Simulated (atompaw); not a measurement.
**Building the PAW (atompaw) potential for protactinium (PBE, scalar-relativistic).**

Input for atompaw 4.2.0.5:

```
Pa 91
GGA-PBE scalarrelativistic loggrid 2001 logderivrange -4 5 226
7 7 6 5 0 0
7 1 0
6 2 1
5 3 2
0 0 0
c
c
c
c
c
c
v
c
c
c
c
v
v
c
c
c
v
c
v
3
3.00 2.85 2.00 1.85
y
3.1
n
n
y
2.1
n
y
1.8
n
custom polynom2 7 10 vanderbiltortho besselshape
bessel
3.00
3.00
2.35
3.00
2.80
3.00
1.90
1.90
PWSCFOUT
UPFDX 0.0125d0 UPFXMIN -7.d0 UPFZMESH 91.d0
END
```

Command:

```bash
atompaw < Pa.input > Pa.log
```

Output (summary file):

```
Completed calculations for Pa (AE)

 Exchange-correlation type: GGA, Perdew-Burke-Ernzerhof

 Radial integration grid is logarithmic
 r0 =   7.6178356E-05 h =   6.9322304E-03   n =      2001 rmax =   8.0000000E+01

 Scalar relativistic calculation

 AEatom converged in  35 iterations
   nz     =  91.00
   delta  =       5.206590673066E-15

 All Electron Orbital energies:
  n  l      occupancy      energy
  1  0      2.0000000E+00 -8.3093715E+03
  2  0      2.0000000E+00 -1.5471092E+03
  3  0      2.0000000E+00 -3.8909381E+02
  4  0      2.0000000E+00 -9.8399727E+01
  5  0      2.0000000E+00 -2.1656569E+01
  6  0      2.0000000E+00 -3.3569930E+00
  7  0      2.0000000E+00 -3.0588316E-01
  2  1      6.0000000E+00 -1.2892156E+03
  3  1      6.0000000E+00 -3.1733895E+02
  4  1      6.0000000E+00 -7.4963169E+01
  5  1      6.0000000E+00 -1.4473372E+01
  6  1      6.0000000E+00 -1.6462959E+00
  7  1      0.0000000E+00 -8.5567948E-02
  3  2      1.0000000E+01 -2.5425445E+02
  4  2      1.0000000E+01 -5.1083706E+01
  5  2      1.0000000E+01 -6.8433777E+00
  6  2      1.0000000E+00 -1.7388005E-01
  4  3      1.4000000E+01 -2.5642161E+01
  5  3      2.0000000E+00 -1.7265164E-01

 Total energy
   Total                    :   -54411.82733045876375

 ---
 Completed calculations for Pa (SC)

 Exchange-correlation type: GGA, Perdew-Burke-Ernzerhof

 Radial integration grid is logarithmic
 r0 =   7.6178356E-05 h =   6.9322304E-03   n =      2001 rmax =   8.0000000E+01

 Scalar relativistic calculation

 SCatom converged in   4 iterations
   nz     =  91.00
   delta  =       5.202585741037E-15

 Valence Electron Orbital energies:
  n  l      occupancy      energy
   7  0      2.0000000E+00 -3.0588316E-01
   6  1      6.0000000E+00 -1.6462959E+00
   7  1      0.0000000E+00 -8.5567942E-02
   6  2      1.0000000E+00 -1.7388004E-01
   5  3      2.0000000E+00 -1.7265164E-01

 Total energy
   Total                    :   -54411.82733045256464
   Valence                  :     -969.50693774552906

 PAW parameters:
       lmax =            3
         rc =    3.0133648230640806
        irc =         1528
   rc_shape =    2.8507954230830941
    rc_vloc =    2.0017923789567220
    rc_core =    1.8548158503844610
   Vloc: truncated form - Vps(r)=A.sin(qr)/r for r<rc
   Projector type: improved polynomial pseudization + Vanderbilt ortho.
   Bessel compensation charge shape zeroed at   2.8508E+00

 Number of basis functions     8
 No.   n  nodes  l      Energy         Cp coeff         Occ
  1    7    6    0   -0.3058832E+00  0.1457583E+02  0.2000000E+01
  2  999    7    0    0.3100000E+01  0.3455244E-01  0.0000000E+00
  3    6    4    1   -0.1646296E+01  0.2429488E+01  0.6000000E+01
  4    7    5    1   -0.8556794E-01  0.3650298E+02  0.0000000E+00
  5    6    3    2   -0.1738800E+00  0.1997904E+01  0.1000000E+01
  6  999    4    2    0.2100000E+01 -0.1087666E+00  0.0000000E+00
  7    5    1    3   -0.1726516E+00  0.2229025E+02  0.2000000E+01
  8  999    2    3    0.1800000E+01  0.1199575E+03  0.0000000E+00

 Eigenvalues of overlap operator (in the basis of projectors):
    1        1.47377535E-02
    2        5.48668281E-01
    3        2.43499656E+00
    4        3.54951897E+00
    5        3.38369679E+01
    6        1.19823926E+03
    7        1.22178848E+03
    8        2.78856802E+04

 Orbital leakage outside PAW augmentation regions
   orb  is_core?  %out_of_sphere
   1 0    T           0.00
   2 0    T           0.00
   3 0    T           0.00
   4 0    T          -0.00
   5 0    T           0.00
   6 0    T           0.68
   7 0    F          79.71
   2 1    T           0.00
   3 1    T           0.00
   4 1    T           0.00
   5 1    T           0.00
   6 1    F           5.04
   7 1    F          95.65
   3 2    T           0.00
   4 2    T           0.00
   5 2    T           0.00
   6 2    F          51.24
   4 3    T           0.00
   5 3    F           6.75

 Summary of PAW energies
   Total valence energy     :   -969.50695820130466
   Smooth energy            :     15.48739603443987
   One center               :   -984.99435423574448
   Smooth kinetic           :     16.65863048332938
   Vloc energy              :      0.35847599320838
   Smooth exch-corr         :    -12.59319273022934
   One-center xc            :   -912.74490142199375
```

Note: ghost state, extra bound levels that the all-electron valence spectrum of the same l lacks: s at -8.3 eV. A true bound ghost makes a file unfit for plane-wave use.

The run took about 10 s on one core of a shared server CPU.
